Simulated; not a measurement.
C₁₀H₂₄O₆Ti (relaxed from a model of cis-Ti(OEt)2(moe)2, whose bonding it doesn't keep) was relaxed with PBE-D4 (def2-SVP) in these states: charge +1 doublet, neutral singlet. The geometries follow in no particular order.

A:

| atom | x (Å) | y (Å) | z (Å) |
| --- | --- | --- | --- |
| Ti1 | 0.071 | 0.236 | 0.927 |
| O2 | 1.702 | 0.600 | 1.493 |
| C3 | 2.664 | 1.545 | 1.941 |
| C4 | 3.278 | 2.296 | 0.766 |
| H5 | 2.166 | 2.246 | 2.648 |
| H6 | 3.441 | 0.987 | 2.508 |
| H7 | 4.030 | 3.021 | 1.134 |
| H8 | 3.785 | 1.597 | 0.070 |
| H9 | 2.501 | 2.853 | 0.205 |
| O10 | 0.443 | -1.217 | -0.375 |
| C11 | 1.299 | -2.295 | -0.184 |
| C12 | 1.524 | -3.121 | -1.436 |
| H13 | 2.256 | -1.928 | 0.278 |
| H14 | 0.868 | -2.927 | 0.643 |
| H15 | 2.196 | -3.974 | -1.214 |
| H16 | 0.571 | -3.528 | -1.831 |
| H17 | 1.996 | -2.511 | -2.233 |
| O18 | -1.010 | 1.666 | 1.223 |
| C19 | -1.288 | 2.774 | 0.398 |
| C20 | -1.100 | 2.324 | -1.050 |
| O21 | 0.035 | 1.434 | -1.019 |
| C22 | 0.538 | 1.062 | -2.306 |
| H23 | -0.590 | 3.606 | 0.645 |
| H24 | -2.324 | 3.141 | 0.562 |
| H25 | -0.896 | 3.179 | -1.730 |
| H26 | -1.987 | 1.768 | -1.429 |
| H27 | -0.245 | 0.558 | -2.912 |
| H28 | 0.901 | 1.962 | -2.844 |
| H29 | 1.375 | 0.362 | -2.141 |
| O30 | -0.604 | -0.966 | 2.166 |
| C31 | -1.975 | -1.194 | 2.357 |
| C32 | -2.572 | -1.783 | 1.073 |
| O33 | -2.293 | -0.885 | 0.010 |
| C34 | -2.530 | -1.421 | -1.287 |
| H35 | -2.493 | -0.232 | 2.584 |
| H36 | -2.135 | -1.906 | 3.196 |
| H37 | -3.673 | -1.896 | 1.214 |
| H38 | -2.142 | -2.788 | 0.850 |
| H39 | -1.962 | -2.361 | -1.451 |
| H40 | -3.615 | -1.622 | -1.429 |
| H41 | -2.204 | -0.664 | -2.022 |

B:

Cartesian coordinates in Å:
```
Ti -0.0027 -0.6162 -0.6727
O 0.5016 -2.3159 -0.3346
C -0.1776 -3.5243 -0.0923
C -0.3665 -3.7571 1.4035
H -1.1685 -3.5114 -0.6076
H 0.4124 -4.3585 -0.5402
H -0.9006 -4.7110 1.5934
H 0.6147 -3.7960 1.9197
H -0.9514 -2.9260 1.8478
O 1.3252 0.3513 0.2202
C 2.7036 0.2040 -0.0280
C 3.5166 1.1834 0.8135
H 3.0246 -0.8436 0.1979
H 2.9221 0.3636 -1.1140
H 4.6025 1.0666 0.6173
H 3.2351 2.2321 0.5834
H 3.3419 1.0144 1.8962
O -1.8553 -0.7579 -0.8038
C -2.8677 -0.6566 0.1443
C -2.4041 0.2508 1.2833
O -1.0436 -0.1035 1.5106
C -0.4191 0.5737 2.5879
H -3.1199 -1.6657 0.5559
H -3.8066 -0.2435 -0.2961
H -3.0135 0.1026 2.2053
H -2.4650 1.3272 0.9923
H -0.5523 1.6765 2.5045
H -0.8377 0.2328 3.5616
H 0.6590 0.3449 2.5194
O 0.4557 -0.3870 -2.4397
C -0.0828 0.6023 -3.2733
C 0.0691 1.9707 -2.6247
O -0.6031 1.9156 -1.3706
C -0.2617 2.9827 -0.5097
H -1.1667 0.4077 -3.4651
H 0.4386 0.6068 -4.2594
H -0.3609 2.7780 -3.2672
H 1.1529 2.1915 -2.4682
H 0.8094 2.9352 -0.2084
H -0.4728 3.9696 -0.9835
H -0.8847 2.8903 0.4011
```

Judge from the bond lengths which geometry belongs to which state (an estimate).

A is the charge +1 doublet (Ti1–O21 2.286 Å, Ti1–O10 1.987 Å, Ti1–O33 2.773 Å); B is the neutral singlet (Ti1–O21 2.472 Å, Ti1–O10 1.870 Å, Ti1–O33 2.694 Å).

The name describes the singlet; other states may take another shape.

Of two timed runs behind this (PBE-D4/def2-SVP relaxation; inputs of 41 atoms), the shorter needed 93 s of wall time and the longer 3.5 min, on one NVIDIA H100 GPU, with 2 threads of AMD EPYC 7R13. Launch command: `dft run in.yaml --threads 2 --pin off --events-out ev --progress --plain --max-ram 22528MiB --backend cuda --devices 0, --max-vram 18GiB`. The hosts and some GPUs were shared, and the program was a development build.
